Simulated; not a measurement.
Method: the program with PBE0-D3(BJ)/def2-TZVP // B3LYP-D3(BJ)/def2-SVP. All species are isolated molecules in the gas phase. One relaxed conformer stands for a flexible species; it need not be the lowest.  In the def2 sets, heavy atoms carry core potentials.

Reference species (SMILES): `[CH3][Sb]([OH])[OH]` (O–Sb–O–H torsion -90°, O–Sb–O–H torsion -51°) (neutral, multiplicity 1).

| Quantity | Result |
|---|---|
| HOMO–LUMO gap | 6.62 eV |
| vertical ionisation energy (Delta-SCF) | 9.42 eV |
| LUMO | -0.73 eV |
| HOMO | -7.36 eV |

After one change: the HOMO–LUMO gap falls by 0.27 eV; the vertical ionisation energy (Delta-SCF) hardly moves; the LUMO falls by 0.37 eV; the HOMO falls by 0.09 eV.

What was changed between the two runs? The new species is one of these.
A) `[OH][Sb]([OH])[CH2]C(F)(F)F`
B) `C=[CH][Sb]([OH])[OH]`
C) `C[C](C)(C)[Sb]([OH])[OH]`
D) `[OH][Sb]([OH])[c]1ccccc1`

B, `C=[CH][Sb]([OH])[OH]`
